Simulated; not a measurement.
Minus the highest occupied eigenvalue as an estimate of the ionisation energy, Pu to Pu19+. The LB94 potential has the -1/r tail that LDA and GGA lack but no energy functional. Method: Dirac Kohn-Sham, LB94 model potential, spin-unpolarised, spherical densities, finite nucleus; open shells fill j = l - 1/2 first; Fermi nuclear charge, rms radius 5.8948 fm; computed with a radial shooting solver on a logarithmic mesh with Libxc functionals.

species       configuration   HOMO  -e(HOMO) (eV)  <r> (bohr)  IE, NIST (eV)       kind
Pu             [Rn] 5f6 7s2  5f5/2          6.891        1.37          6.026       exp.
Pu+            [Rn] 5f6 7s1  7s1/2         13.137        3.54           11.5  semi-emp.
Pu2+               [Rn] 5f6  5f5/2         22.179        1.35           21.1  semi-emp.
Pu3+               [Rn] 5f5  5f5/2         36.030        1.27           35.0  semi-emp.
Pu4+               [Rn] 5f4  5f5/2         51.353        1.21             49     theory
Pu5+               [Rn] 5f3  5f5/2         67.918        1.16             80     theory
Pu6+           [Hg] 5f3 6p5  5f5/2         82.742        1.14             95     theory
Pu7+           [Hg] 5f3 6p4  5f5/2         98.140        1.12            109     theory
Pu8+           [Hg] 5f3 6p3  5f5/2         114.10        1.10            124     theory
Pu9+           [Hg] 5f3 6p2  5f5/2         130.62        1.09            139     theory
Pu10+          [Hg] 5f2 6p2  5f5/2         150.83        1.06            159     theory
Pu11+          [Hg] 5f1 6p2  5f5/2         171.86        1.03            179     theory
Pu12+              [Hg] 6p2  6p1/2         206.87        1.31            200     theory
Pu13+              [Hg] 6p1  6p1/2         224.85        1.29            219     theory
Pu14+                  [Hg]  6s1/2         268.34        1.21            258     theory
Pu15+    [Xe] 4f14 5d10 6s1  6s1/2         288.06        1.20            278     theory
Pu16+        [Xe] 4f14 5d10  5d5/2         390.68       0.808            389     theory
Pu17+         [Xe] 4f14 5d9  5d5/2         418.63       0.799            416     theory
Pu18+         [Xe] 4f14 5d8  5d5/2         447.07       0.790            444     theory
Pu19+         [Xe] 4f14 5d7  5d5/2         475.97       0.782            474     theory

Reference values: NIST Atomic Spectra Database (exp. = measured, semi-emp. = semi-empirical, theory = theoretical value adopted there). Spin polarisation and multiplet splitting are left out.

Beside tabulated values, note that spin-unpolarised runs miss the spin-polarisation part of the exchange energy of open shells.

Cost: 20 timed runs behind this took 0.16 to 3.9 s of wall time each (median 0.2 s), on one thread (processor not recorded).
